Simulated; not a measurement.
Reactions of C3H7B2F, SMILES `BC=C(B)CF`.

Calculated with an electronic-structure code (gas phase, PBE0-D4/def2-TZVP geometries, no zero-point term in ΔE). CCSD(T)/CBS is the MP2 limit (def2-TZVPP, def2-QZVPP) plus CCSD(T) − MP2 in def2-TZVPP, frozen cores. This one scheme is used for every species. Double bonds are as drawn, so ΔE can hold a change between cis and trans. Functionals use def2-TZVPP. For As outer-core shells are correlated without core-valence functions, which leaves a few kJ/mol of doubt a bond. Scalar relativity is left out up to krypton. One conformer a species, not always the lowest. Close contacts that the SMILES don't draw, and that count in the energies: F···B 1.81 Å in `B/C=C(/B)CF`.

```json
{"reaction": "`B/C=C(/B)CF` + `N=CCl` → `FC/N=C/Cl` + `B/C=C/B`", "ωB97X-V (kJ/mol)": "30", "B2PLYP (kJ/mol)": "24", "CCSD/CBS(def2) (kJ/mol)": "24", "PBE0-D4 (kJ/mol)": "33"}
{"reaction": "`B/C=C(/B)CF` + `N[AsH2]` → `B[AsH]N` + `B/C=C/CF`", "ωB97X-V (kJ/mol)": "16", "B2PLYP (kJ/mol)": "10", "CCSD/CBS(def2) (kJ/mol)": "5", "PBE0-D4 (kJ/mol)": "12"}
{"reaction": "`B/C=C(/B)CF` + HCl → `FCCl` + `B/C=C/B`", "ωB97X-V (kJ/mol)": "59", "B2PLYP (kJ/mol)": "51", "CCSD/CBS(def2) (kJ/mol)": "53", "PBE0-D4 (kJ/mol)": "62"}
{"reaction": "`B/C=C(/B)CF` + `O[SiH2]F` → `BO[SiH2]F` + `B/C=C/CF`", "ωB97X-V (kJ/mol)": "-102", "B2PLYP (kJ/mol)": "-110", "CCSD/CBS(def2) (kJ/mol)": "-110", "PBE0-D4 (kJ/mol)": "-96"}
{"reaction": "`B/C=C(/B)CF` + `[SiH3]S` → `BS[SiH3]` + `B/C=C/CF`", "ωB97X-V (kJ/mol)": "-61", "B2PLYP (kJ/mol)": "-67", "CCSD/CBS(def2) (kJ/mol)": "-67", "PBE0-D4 (kJ/mol)": "-63"}
{"reaction": "`B/C=C(/B)CF` + `CN[SiH2]Cl` → `BN(C)[SiH2]Cl` + `B/C=C/CF`", "ωB97X-V (kJ/mol)": "-106", "B2PLYP (kJ/mol)": "-112", "CCSD/CBS(def2) (kJ/mol)": "-113", "PBE0-D4 (kJ/mol)": "-104"}
{"reaction": "`B/C=C(/B)CF` + `C=CN[SiH3]` → `BN([SiH3])C=C` + `B/C=C/CF`", "ωB97X-V (kJ/mol)": "-101", "B2PLYP (kJ/mol)": "-107", "CCSD/CBS(def2) (kJ/mol)": "-111", "PBE0-D4 (kJ/mol)": "-100"}
{"reaction": "`B/C=C(/B)CF` + `[CH3][AlH][OH]` → `B[O][AlH][CH3]` + `B/C=C/CF`", "ωB97X-V (kJ/mol)": "-112", "B2PLYP (kJ/mol)": "-121", "CCSD/CBS(def2) (kJ/mol)": "-119", "PBE0-D4 (kJ/mol)": "-108"}
```

Task: Give the CCSD(T)/CBS values in the same order. (Estimate.)

Result: Computed: 29, 8, 57, -104, -65, -111, -109, -113 kJ/mol.

Largest T1 diagnostic: 0.014, for `B[AsH]N`.

Wall-clock times of runs on species here (2 to 13 atoms): PBE0-D4/def2-TZVPP single point (19 runs), 0.2 to 3.7 s each on 2 to 4 threads, plus one NVIDIA H100 GPU for one of the runs; MP2/def2-QZVPP single point (15 runs), 5.5 to 37 s each on 2 to 4 threads, plus one NVIDIA H100 GPU for one of the runs; CCSD(T)/def2-QZVPP single point (3 runs), 0.95 to 34 s each on 2 to 4 threads, plus one NVIDIA H100 GPU for one of the runs; PBE0-D4/def2-TZVP vibrational analysis (17 runs), 1.5 s to 3.1 min each on 2 to 4 threads, plus one NVIDIA H100 GPU for 2 of the runs. They ran on various AMD EPYC, Arm Neoverse and Intel Xeon processors (where recorded). Some hosts and some GPUs were shared with other jobs. The program was a development build.
